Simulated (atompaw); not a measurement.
Pa PAW (atompaw): all-electron and pseudo phase curves

| Quantity | Value |
| --- | --- |
| Element | protactinium |
| Generator | atompaw 4.2.0.5 |
| Type | PAW |
| Functional | PBEsol |
| Relativity | scalar-relativistic |
| Frozen core | [Rn] |
| Valence charge | 5 |
| Reference configuration | 5f2 6d1 7s1 7p1 |
| Partial waves | 7s (bound): rc 3.00 bohr; 7s channel at 0.4 Ry: rc 3.00 bohr; 7p (bound): rc 3.00 bohr; 7p channel at 0.3 Ry: rc 3.00 bohr; 6d (bound): rc 3.00 bohr; 6d channel at 2.05 Ry: rc 3.00 bohr; 5f (bound): rc 3.00 bohr; 5f channel at 0.75 Ry: rc 3.00 bohr |
| Local potential | bessel scheme, radius 2.45 bohr |
| Core correction | smooth core density matched at 2.10 bohr |
| Augmentation charge | gaussian compensation charge, radius 3.00 bohr; PAW radius 3.00 bohr; waves and projectors: custom polynom vanderbiltortho |

The phase is arctan(r·u′/u) with u = r·R(r), unwrapped; energies in Ry, scanned from -2 to 5 Ry. A pole is an energy at which the radial function vanishes at the test radius. The pseudo phase is shifted by a multiple of π to meet the all-electron one at the reference energy, and phase errors are pseudo minus all-electron; the curves can meet again beyond the range given. Levels narrower than the energy grid can be missing from the lists of poles.

Question: For each channel, where are the poles, and over which energies does the pseudopotential scatter like the atom?

Answer:

```csv
channel,radius (bohr),reference energy (Ry),"poles, all-electron","poles, pseudo",unbroken range about the reference energy with phases within 0.05 rad,phase error 1 Ry above the reference energy (rad)
s,3.01,-0.37,2.54,2.52,below 4.5,-0.000
p,3.01,-0.13,"-1.48, 4.33","-1.48, 4.15",above -1.8,-0.000
d,3.01,-0.25,0.84,0.84,below 3.2,+0.001
f,3.01,-0.27,"-0.13, 3.93",-0.12,below 1.5,+0.000
```

Note: ghost states, extra bound levels that the all-electron valence spectrum of the same l lacks: s at -48.7 eV, p at -23.9 eV. A true bound ghost makes a file unfit for plane-wave use.

Phases in the f channel:

```csv
E (Ry),all-electron,pseudo
-2.00,1.349,1.353
-1.76,1.334,1.338
-1.52,1.317,1.321
-1.28,1.293,1.297
-1.04,1.258,1.262
-0.80,1.197,1.201
-0.56,1.033,1.038
-0.32,-0.616,-0.615
-0.08,-1.625,-1.624
0.16,-1.768,-1.767
0.40,-1.850,-1.850
0.64,-1.929,-1.929
0.88,-2.029,-2.029
1.12,-2.182,-2.178
1.36,-2.457,-2.436
1.60,-2.983,-2.905
1.84,-3.663,-3.534
2.08,-4.101,-3.989
2.32,-4.326,-4.236
2.56,-4.453,-4.375
2.80,-4.533,-4.463
3.04,-4.590,-4.522
3.28,-4.632,-4.566
3.52,-4.666,-4.598
3.76,-4.694,-4.624
4.00,-4.719,-4.646
4.24,-4.742,-4.663
4.48,-4.765,-4.679
4.72,-4.788,-4.692
4.96,-4.812,-4.704
```

The atompaw run behind this took 10 s of wall time on one thread (processor not recorded).
